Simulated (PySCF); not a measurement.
Isomers of C4H11FSi3, mass 162.015 u with the commonest isotopes. The calculation used PBE0/pcSseg-1 in PySCF (dipole) on a GFN2-xTB geometry, gas phase. One conformer each, none proved a minimum here; rigid rotors.

Task: Order these by dipole moment, largest first.
A. `[C@]12(C[C@H](C2)[Si@H]([SiH2]1)[SiH3])F`
B. `[CH3:1][SiH2:2][C:3]1=[CH:4][CH2:5][SiH2:6][Si@H:7]1[F:8]` with C1–Si2–C3–C4 -119°, C3–C4–C5–Si6 -8°, C4–C5–Si6–Si7 9°, C5–Si6–Si7–F8 -121°, Si2–C3–Si7–Si6 -174°
C. `[CH:1]#[C:2][SiH2:3][CH2:4][Si@@H:5]([F:6])[CH2:7][SiH3:8]` with C2–Si3–C4–Si5 -71°, Si3–C4–Si5–F6 -67°, C4–Si5–C7–Si8 -175°
D. `[F:1][C@@H:2]1[SiH2:3][CH2:4][CH:5]=[C:6]1[SiH2:7][SiH3:8]` with C5–C6–Si7–Si8 -107°, F1–C2–Si3–C4 -131°, C2–Si3–C4–C5 10°, Si3–C4–C5–C6 -7°, F1–C2–C6–C5 130°

Result: D (2.53 D), C (2.21 D), B (2.01 D), A (1.73 D).

Task: Order these by rotational constant C, largest first.
A. `[CH3:1][SiH2:2][C:3]1=[CH:4][CH2:5][SiH2:6][Si@H:7]1[F:8]` with C1–Si2–C3–C4 -119°, C3–C4–C5–Si6 -8°, C4–C5–Si6–Si7 9°, C5–Si6–Si7–F8 -121°, Si2–C3–Si7–Si6 -174°
B. `F[C@]12C[C@H](C1)[Si@@H]([SiH3])[SiH2]2`
C. `[F:1][C@@H:2]1[SiH2:3][CH2:4][CH:5]=[C:6]1[SiH2:7][SiH3:8]` with C5–C6–Si7–Si8 -107°, F1–C2–Si3–C4 -131°, C2–Si3–C4–C5 10°, Si3–C4–C5–C6 -7°, F1–C2–C6–C5 130°
D. `[CH:1]#[C:2][SiH2:3][CH2:4][Si@@H:5]([F:6])[CH2:7][SiH3:8]` with C2–Si3–C4–Si5 -71°, Si3–C4–Si5–F6 -67°, C4–Si5–C7–Si8 -175°

Result: B (691.3 MHz), A (625.4 MHz), C (598.0 MHz), D (533.1 MHz).

Task: Order these by rotational constant A, largest first.
A. `[F:1][C@@H:2]1[SiH2:3][CH2:4][CH:5]=[C:6]1[SiH2:7][SiH3:8]` with C5–C6–Si7–Si8 -107°, F1–C2–Si3–C4 -131°, C2–Si3–C4–C5 10°, Si3–C4–C5–C6 -7°, F1–C2–C6–C5 130°
B. `[CH:1]#[C:2][SiH2:3][CH2:4][Si@@H:5]([F:6])[CH2:7][SiH3:8]` with C2–Si3–C4–Si5 -71°, Si3–C4–Si5–F6 -67°, C4–Si5–C7–Si8 -175°
C. `F[C@]12C[C@H](C1)[Si@@H]([SiH3])[SiH2]2`
D. `[CH3:1][SiH2:2][C:3]1=[CH:4][CH2:5][SiH2:6][Si@H:7]1[F:8]` with C1–Si2–C3–C4 -119°, C3–C4–C5–Si6 -8°, C4–C5–Si6–Si7 9°, C5–Si6–Si7–F8 -121°, Si2–C3–Si7–Si6 -174°

Result: C (2314 MHz), A (2147 MHz), D (1844 MHz), B (1476 MHz).

```csv
SMILES,point group,Ia (u·Å²),Ib (u·Å²),Ic (u·Å²),κ,μa (D),μb (D),μc (D)
C[SiH2]C1=CC[SiH2][Si@H]1F,C1,274.12,617.70,808.05,-0.68,1.03,1.73,0.05
C#C[SiH2]C[Si@@H](F)C[SiH3],C1,342.30,708.46,948.02,-0.62,1.00,1.11,1.64
F[C@]12C[C@H](C1)[Si@@H]([SiH3])[SiH2]2,C1,218.40,668.72,731.07,-0.92,1.51,0.55,0.63
F[C@@H]1[SiH2]CC=C1[SiH2][SiH3],C1,235.42,729.11,845.16,-0.88,2.05,1.48,0.02
```

Timing: 4 timed runs behind this (PBE0/pcSseg-1 NMR shielding; inputs of 19 atoms) took 83 s to 2 min of wall time each, on one thread of Arm Neoverse N1 or Intel Xeon at 2.5 GHz. The hosts were shared with other jobs.
